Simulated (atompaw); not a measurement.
## Building the PAW (atompaw) potential for Be (LDA (PW92), non-relativistic).

| Property | Result |
| --- | --- |
| Element | beryllium |
| Generator | atompaw 4.2.0.5 |
| Type | PAW |
| Functional | LDA (PW92) |
| Relativity | non-relativistic |
| Frozen core | [He] |
| Valence charge | 2 |
| Reference configuration | 2s2 2p0 |
| Partial waves | 2s (bound): rc 1.45 bohr; 2s channel at -0.14 Ry: rc 1.45 bohr; 2p (bound, empty): rc 3.00 bohr; 2p channel at 5.15 Ry: rc 3.00 bohr |
| Local potential | ultrasoft scheme with l = 2 at 0 Ry, radius 2.00 bohr |
| Core correction | smooth core density matched at 2.80 bohr |
| Augmentation charge | besselshape compensation charge, radius 2.35 bohr; PAW radius 3.00 bohr; waves and projectors: custom rrkj gramschmidtortho |

All-electron outer shells of the reference configuration (LDA (PW92), non-relativistic, ld1.x):

```
shell  level (eV)  outermost node (bohr)  outermost maximum (bohr)
   2s       -5.60                   0.60                      2.04
   2p       -2.10                      –                      2.28
```

What the tests gave:

| Item | Value |
| --- | --- |
| Cutoffs needed | 12 Ry and 18 Ry (the cutoffs (Ry, on a coarse ladder) from which the occupation-weighted sum of valence levels, in a spherical-Bessel basis at the reference potential, stays within 10 and 1 mRy of its value at 400 Ry) |
| Ghost test | no extra level below or beside the all-electron valence levels (s, p, d, f tested) (spherical-Bessel basis up to 400 Ry, 20 bohr box) |
| Lowest eigenvalue of the overlap operator | 0.65 (s channel) |
| Overlap eigenvalues printed by atompaw (projector basis) | 0.193, 2.3, 11.7, 84.1 |
| Share of each valence orbital outside the PAW sphere | 2s 31 %, 2p 47 % |

Generation and tests took about 0.26 s on one core of a shared server CPU.
